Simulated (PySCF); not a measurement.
# Sg¹⁰⁰⁺: ionisation energy

Sg¹⁰⁰⁺ [He] 2s2 2p2 (3P) → Sg¹⁰¹⁺ [He] 2s2 2p1 (2P), as a difference of total energies. Computed with PySCF 2.14 in an uncontracted even-tempered set (17 s from 100 bohr⁻², ratio 2.2; 14 p from 130 bohr⁻², ratio 2.2; 5 d from 480 bohr⁻², ratio 2.4; 5 f from 710 bohr⁻², ratio 2.4; 4 g from 1100 bohr⁻², ratio 2.4), with scalar relativity by spin-free X2C-1e. Correlated levels: nothing frozen; virtual orbitals above 40 to 60 times the deepest correlated orbital energy dropped. The calculations carry no spin-orbit coupling.

```csv
method,ionisation energy (eV)
UHF,38954.2
LDA,38940.0
PBE,38951.3
PBE0,38952.3
r2SCAN,38961.9
BP86,38955.0
SCS-MP2 (all electrons),38954.6
```

Question: Estimate what MP2 (all electrons) gives.

Answer: 38955.0 eV, closest to BP86 among the rows shown.

Question: Estimate what M06 gives.

Answer: 38957.2 eV, closest to BP86 among the rows shown.

Spin-orbit coupling is strong in these open shells (close to jj coupling). The scalar numbers leave it out and a first-order estimate fails, so it can dominate the gap to the real levels.

For this ion Breit and QED terms and the two-electron picture change, all absent here, outweigh the differences among the correlated methods.

For comparison: 44900 ± 500 eV (theoretical estimate listed by NIST; NIST Atomic Spectra Database, ionization energies).
